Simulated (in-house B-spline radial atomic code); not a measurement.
A calculation on F: its settings, and results tabulated from the run. Method: non-relativistic B97-1, spin-polarised, spherical fractional occupations, point nucleus. Calculated with a B-spline radial code for spherical atoms.

Command:
```bash
python run_scf.py task.json out
```
Settings:
```
Z                9
configuration    [He] 2s2 2p5
hamiltonian      nr
method           b97_1
spin_polarised   True
```

Output (hartree, bohr):
```
 radial grid: 52 intervals, B-splines of order 8, outer radius 50 bohr

 iter        energy (Eh)    residual
    1         -98.919608    1.62e-01
    2         -99.137907    1.27e-01
    3         -99.680905    1.32e-02
    4         -99.687523    2.36e-03
    5         -99.687623    3.91e-04
    6         -99.687627    2.09e-04
    7         -99.687628    1.00e-04
    8         -99.687628    5.24e-06
    9         -99.687628    2.96e-07
   10         -99.687628    6.41e-09

 total energy                       -99.68763
 kinetic                              99.4308
 electron-nucleus                   -238.5381
 Hartree                              49.6703
 exact exchange                       -2.0408
 exchange-correlation                 -8.2099

 orbital      occ     eigenvalue          <r>       <r^2>       <1/r>       r_max
 1s up      1.000       -24.8162     0.176433   0.0420127     8.61571      0.1146
 1s down    1.000       -24.7881     0.176172   0.0418664     8.62413      0.1146
 2s up      1.000        -1.2521     0.994703     1.20296     1.46906      0.7632
 2s down    1.000        -1.1624      1.01079     1.24652     1.44514      0.7686
 2p up      3.000        -0.5178      1.07495     1.53045      1.2915       0.705
 2p down    2.000        -0.3962      1.14217     1.75802     1.23785      0.7221

 Slater integrals (Eh)
   F0(2s up,2s up)               0.916623
   F0(2s up,2s down)             0.909718
   F0(2s up,2p up)               0.890417
   G1(2s up,2p up)               0.537112
   F0(2s up,2p down)             0.866350
   F0(2s down,2s down)           0.902937
   F0(2s down,2p up)             0.883751
   F0(2s down,2p down)           0.860068
   G1(2s down,2p down)           0.516422
   F0(2p up,2p up)               0.870865
   F2(2p up,2p up)               0.384577
   F0(2p up,2p down)             0.847306
   F2(2p up,2p down)             0.371514
   F0(2p down,2p down)           0.824996
   F2(2p down,2p down)           0.359636
```


Caution: exact exchange at fractional occupations of open shells leaves self-interaction of up to several eV.

Cost: the calculation behind this took 0.07 s on one thread (processor not recorded).
